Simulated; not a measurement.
Results of a calculation; reference values are marked as such.
Effect of the nuclear size on neutral hassium, [Rn] 5f14 6d6 7s2. Code: a radial shooting solver on a logarithmic mesh with Libxc functionals. Model: Dirac Kohn-Sham, relativistic LDA (MacDonald-Vosko exchange, VWN5 correlation), spin-unpolarised, spherical densities, finite nucleus; open shells are shared between the two j in proportion to 2j + 1; Fermi nuclear charge, rms radius 5.97 fm. The rms radius is varied about that value; shifts are against it.

| rms radius (fm) | total energy shift (eV) | density at nucleus (e/bohr^3) | 1s1/2 shift (meV) | 2s1/2 shift (meV) | 6s1/2 shift (meV) | 6p1/2 shift (meV) | 7s1/2 shift (meV) | 6d5/2 shift (meV) | 7p1/2 (empty) shift (meV) |
|---|---|---|---|---|---|---|---|---|---|
| 5.0835 | -483 | 2.753e+07 | -175000 | -35400 | -156 | -13.2 | -14.2 | 6.48 | 1.30 |
| 5.6444 | -178 | 2.521e+07 | -64300 | -13000 | -57.2 | -4.88 | -5.21 | 2.38 | 0.479 |
| 5.9666 | 0 | 2.406e+07 | 0.000 | 0.000 | 0.000 | 0.000 | 0.000 | 0.000 | 0.000 |
| 6.2411 | 153 | 2.317e+07 | 55200 | 11200 | 49.1 | 4.21 | 4.47 | -2.05 | -0.410 |
| 6.7781 | 455 | 2.161e+07 | 164000 | 33200 | 146 | 12.6 | 13.3 | -6.10 | -1.22 |

Slopes of the eigenvalues against <r^2> in GHz/fm^2, as finite differences over the two radii next to the reference (eigenvalue slopes, not the field-shift constants of lines): 1s1/2 4070000, 2s1/2 824000, 6s1/2 3620, 6p1/2 310, 7s1/2 330, 6d5/2 -151, 7p1/2 (empty) -30.3.

Cost: 5 timed runs behind this took 0.23 to 0.24 s of wall time each (median 0.24 s), on one thread (processor not recorded).
